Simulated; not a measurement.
The gradient vanishes at this geometry of [BH(OH)]+.

```xyz
4

B      0.5569     0.0000    -0.0369
H      1.7287     0.0000    -0.1152
O     -0.6592     0.0000     0.0446
H     -1.6265     0.0000     0.1074
```
Charge +1, spin multiplicity 1.

Q: Minimum or saddle, according to frozen-core CCSD(T)/def2-TZVP, restricted?

A: Minimum. Vibrational wavenumbers (cm⁻¹): 201, 201, 751, 751, 1771, 2893, 3797.
